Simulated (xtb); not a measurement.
Species: sum formula Si2NH7 (charge 0, singlet). SMILES: [SiH3]N[SiH3]

Atoms: Si1, N2, Si3, H4, H5, H6, H7, H8, H9, H10. Bonds: Si1-N2, Si1-H4, Si1-H5, Si1-H6, N2-Si3, N2-H7, Si3-H8, Si3-H9, Si3-H10.

Optimised bond lengths (Å) and angles (degrees) at several levels: GFN-FF with xtb; GFN1-xTB with xtb; GFN2-xTB with xtb.

| coordinate | GFN-FF | GFN1-xTB | GFN2-xTB |
|---|---|---|---|
| Si1-N2 | 1.797 | 1.750 | 1.732 |
| Si1-H4 | 1.468 | 1.452 | 1.464 |
| Si1-H5 | 1.466 | 1.448 | 1.460 |
| Si1-H6 | 1.468 | 1.452 | 1.469 |
| N2-Si3 | 1.799 | 1.750 | 1.732 |
| N2-H7 | 1.014 | 1.022 | 1.007 |
| N2-Si1-H4 | 110.9 | 109.4 | 105.7 |
| N2-Si1-H5 | 109.9 | 107.4 | 107.0 |
